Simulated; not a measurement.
Reactions of CH$_{9}$BGeSi, SMILES `[BH2][GeH2][SiH2]C`.

Calculated with an electronic-structure code (gas phase, PBE0-D4/def2-TZVP geometries, no zero-point term in ΔE). CBS: MP2 limit from def2 TZ/QZ plus the TZ coupled-cluster correction, frozen cores. This one scheme is used for every species, atoms too. For atomizations the MP2-based limit and the directly extrapolated one differ by several kJ/mol either way, and by 10 to 25 for some Ge, Se and Sn compounds, so smaller differences from it don't rank the levels. Double bonds are as drawn, so ΔE can hold a change between cis and trans. No spin–orbit coupling; open shells (•) take unrestricted orbitals. Spin–orbit coupling would lower the free atoms: a little for B, C, Si; clearly for Ge. Bonds to Ge are less sure, by a few kJ/mol each and by 10 to 20 or more in all where they break to atoms, as the def2 sets lack core-valence functions. Scalar relativity is left out up to krypton. One conformer a species, not always the lowest. Close contacts that the SMILES don't draw, and that count in the energies: Cl···B 2.23 Å in `B/C(C)=C(/B)Cl`.

Q: Order these by ΔE at CCSD(T)/CBS, lowest first. (An estimate is asked.)
A. `[BH2][GeH2][SiH2]C` → B• + C• + Ge• + 9 H• + Si•
B. `[BH2][GeH2][SiH2]C` + `B/C(C)=C/Cl` → `B/C(C)=C(/B)Cl` + `C[SiH2][GeH3]`
C. `[BH2][GeH2][SiH2]C` + `C1[SiH2][SiH2]1` → `C[SiH2][GeH3]` + `BC1[SiH2][SiH2]1`
D. `[BH2][GeH2][SiH2]C` + H₂ → `[BH2][GeH2][SiH3]` + CH₄

A: C (-63.5 kJ/mol), D (-27.6 kJ/mol), B (-10.8 kJ/mol), A (+4120.7 kJ/mol).

Largest T1 diagnostic: 0.014, for B•.

Wall times of runs on species here (2 to 13 atoms): PBE0-D4/def2-TZVP relaxation (9 runs), 0.15 to 51 s each; PBE0-D4/def2-TZVP vibrational analysis (7 runs), 0.15 s to 3.1 min each. They ran on 2 to 4 threads of various AMD EPYC, Arm Neoverse and Intel Xeon processors (where recorded). Some hosts were shared with other jobs. The program was a development build.
